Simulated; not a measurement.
Harmonic frequencies (cm⁻¹) at PBE0-D4/def2-TZVP from the program: 35, 122, 216, 386, 436, 608, 715, 768, 836, 863, 894, 948, 2183, 2211, 2236.

Each molecule was computed in one conformer, which needn't be the lowest.

Question: Which molecule is it?
A. `F[SiH](F)[SiH2]`•
B. `F[SiH][SiH2]F`•
C. `[CH3][Sn]([F])[SH]`•
D. `[NH2][SnH][Cl]`•

Answer: B.

Wall times of runs on species here: PBE0-D4/def2-TZVP vibrational analysis (4 runs), 24 s to 2.3 min each. They ran on 2 to 4 threads of various AMD EPYC and Arm Neoverse processors (where recorded). Some shared hosts; development build.
